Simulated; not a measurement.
Consider the redistribution: `C[O][Ga]([OH])[SH]` + `C[N](C)[Au]` → `C[N](C)[Ga]([OH])[SH]` + `C[O][Au]`.

Computed with an electronic-structure code on PBE0-D4/def2-TZVP structures; ΔE is electronic, products minus reactants. CCSD(T)/CBS is the MP2 limit (def2-TZVPP, def2-QZVPP) plus CCSD(T) − MP2 in def2-TZVPP, frozen cores. DFT in def2-TZVPP. def2 core potentials past Kr. For Au, Ga outer-core shells are correlated without core-valence functions, which leaves a few kJ/mol of doubt a bond. Scalar relativity is left out up to krypton. One conformer a species, not always the lowest.

CCSD(T)/CBS gives +13.6 kcal/mol.

(1) Another level gave +13.6 kcal/mol. Which?
A. ωB97M-V/def2-TZVPP
B. PBE0/def2-TZVPP
C. SCS-MP2/def2-TZVPP
D. r2SCAN/def2-TZVPP

Largest T1 diagnostic among the species: 0.033, so the coupled-cluster value is less sure than usual.

## Answers

(1) D. r2SCAN 13.6, SCS-MP2/def2-TZVPP 16.4, ωB97M-V 9.9, PBE0 11.9 kcal/mol.

In def2-TZVPP, CCSD(T) changes the Hartree–Fock value by +6.4 kcal/mol (the triples alone add +1.1 kcal/mol) and MP2 changes it by +10.4 kcal/mol. From PBE to PBE0 (25 % exact exchange), in def2-TZVPP and without D4, ΔE moves by −0.8 kcal/mol.

CCSD(T)/CBS has its own doubt, a few kJ/mol and more with outer-core shells, so smaller differences from it don't rank the levels.

Wall times of runs on species here (6 to 14 atoms): PBE0-D4/def2-TZVPP single point (4 runs), 1.2 to 6 s each on 2 to 4 threads, plus one NVIDIA H100 GPU for one of the runs; PBE0-D4/def2-TZVP vibrational analysis (2 runs), 18 s to 1.8 min each on 2 to 4 threads. They ran on AMD EPYC 7R13 or Arm Neoverse V1 (where recorded). Some hosts and some GPUs were shared with other jobs. The program was a development build.
